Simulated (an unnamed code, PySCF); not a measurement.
Isomers of C2H4Si. All species are isolated molecules in the gas phase. Strings in code marks are SMILES.

Quantity: vertical ionisation energy (energy after one electron is removed minus that of the parent at the parent's geometry), in eV. The restricted reference of `C1=[SiH]C1` is unstable towards unrestricted orbitals.

Level 1: frozen-core MP2/cc-pVQZ // ωB97X-D3(BJ)/def2-TZVP (unnamed code)
Level 2: minus the HOMO energy of B3LYP/6-31G* // ωB97X-D3(BJ)/def2-TZVP (PySCF)
Level 3: HF/6-31G* // ωB97X-D3(BJ)/def2-TZVP (PySCF)
Level 4: HF/cc-pVQZ // ωB97X-D3(BJ)/def2-TZVP (unnamed code)

| species | level 1 | level 2 | level 3 | level 4 |
|---|---|---|---|---|
| `C1=[SiH]C1` | 8.47 | 5.66 | 6.67 | 6.69 |
| `C#C[SiH3]` | 11.28 | 7.70 | 9.37 | 9.44 |
